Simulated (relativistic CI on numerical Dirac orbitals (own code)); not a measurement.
Inner-shell lines of Sc V

Computed by Dirac-Coulomb-Breit CI, separate exchange-only KLI orbitals for each configuration, model QED, unscaled Slater integrals (own radial code, finite nucleus).

CI space (outside the closed core 1s2 2p6): 2s2.3s2.3p5, 2s.3s2.3p6, 2s.3s2.3p5.4p, 2s2.3s.3p6, 2s.3s.3p6.4p. Levels of other configurations are missing.

The table holds the strongest lines. The upper levels have an inner-shell vacancy. Auger decay, open to those above the ionisation limit, is not computed, and radiative decays to configurations outside the model are missing too. Absolute energies can be off by a few tenths of a per cent, and with unscaled integrals term splittings come out 10 to 25 % too wide, so close lines can change order. LS names give the leading component, which can be well under half, for lower levels too. Brackets number the levels in order of energy.

| λ (Å) | Upper | Lower | A (s⁻¹) | gA (s⁻¹) |
| --- | --- | --- | --- | --- |
| 26.1082 | 2s.3s2.3p6 2S_1/2 [4] | 2s2.3s2.3p5 2P°_1/2 [2] | 6.59e+11 | 1.32e+12 |
| 26.0784 | 2s.3s2.3p6 2S_1/2 [4] | 2s2.3s2.3p5 2P°_3/2 [1] | 1.27e+12 | 2.54e+12 |
| 23.213 | 2s.3s2.3p5.4p 4D_5/2 [7] | 2s2.3s2.3p5 2P°_3/2 [1] | 1.24e+10 | 7.43e+10 |
| 23.2113 | 2s.3s2.3p5.4p 2S_1/2 [8] | 2s2.3s2.3p5 2P°_3/2 [1] | 1.73e+11 | 3.47e+11 |
| 23.2054 | 2s.3s.3p6.4p 2P°_3/2 [26] | 2s2.3s.3p6 2S_1/2 [3] | 1.46e+11 | 5.84e+11 |
| 23.2038 | 2s.3s.3p6.4p 2P°_1/2 [27] | 2s2.3s.3p6 2S_1/2 [3] | 1.46e+11 | 2.92e+11 |
| 23.2036 | 2s.3s2.3p5.4p 2P_3/2 [13] | 2s2.3s2.3p5 2P°_1/2 [2] | 2.15e+10 | 8.59e+10 |
| 23.2008 | 2s.3s2.3p5.4p 4P_3/2 [14] | 2s2.3s2.3p5 2P°_1/2 [2] | 3.97e+10 | 1.59e+11 |
| 23.1937 | 2s.3s2.3p5.4p 2D_5/2 [11] | 2s2.3s2.3p5 2P°_3/2 [1] | 1.68e+11 | 1.01e+12 |
| 23.1882 | 2s.3s2.3p5.4p 4P_3/2 [16] | 2s2.3s2.3p5 2P°_1/2 [2] | 5.80e+10 | 2.32e+11 |
| 23.1841 | 2s.3s2.3p5.4p 2P_1/2 [17] | 2s2.3s2.3p5 2P°_1/2 [2] | 9.82e+10 | 1.96e+11 |
| 23.18 | 2s.3s2.3p5.4p 2P_3/2 [13] | 2s2.3s2.3p5 2P°_3/2 [1] | 1.48e+11 | 5.91e+11 |
| 23.1666 | 2s.3s2.3p5.4p 2D_3/2 [18] | 2s2.3s2.3p5 2P°_1/2 [2] | 6.87e+10 | 2.75e+11 |
| 23.1647 | 2s.3s2.3p5.4p 4P_3/2 [16] | 2s2.3s2.3p5 2P°_3/2 [1] | 2.44e+10 | 9.75e+10 |
| 23.1385 | 2s.3s2.3p5.4p 2P_1/2 [20] | 2s2.3s2.3p5 2P°_1/2 [2] | 7.36e+10 | 1.47e+11 |
| 23.1371 | 2s.3s2.3p5.4p 2P_3/2 [21] | 2s2.3s2.3p5 2P°_1/2 [2] | 2.28e+10 | 9.12e+10 |
| 23.1366 | 2s.3s2.3p5.4p 2D_5/2 [19] | 2s2.3s2.3p5 2P°_3/2 [1] | 1.89e+10 | 1.14e+11 |
| 23.1136 | 2s.3s2.3p5.4p 2P_3/2 [21] | 2s2.3s2.3p5 2P°_3/2 [1] | 4.09e+10 | 1.63e+11 |
| 23.0332 | 2s.3s.3p6.4p 2P°_1/2 [28] | 2s2.3s.3p6 2S_1/2 [3] | 5.79e+10 | 1.16e+11 |
| 23.0282 | 2s.3s.3p6.4p 2P°_3/2 [29] | 2s2.3s.3p6 2S_1/2 [3] | 5.60e+10 | 2.24e+11 |

Run time: the calculation behind this took 0.14 s on one thread (processor not recorded).
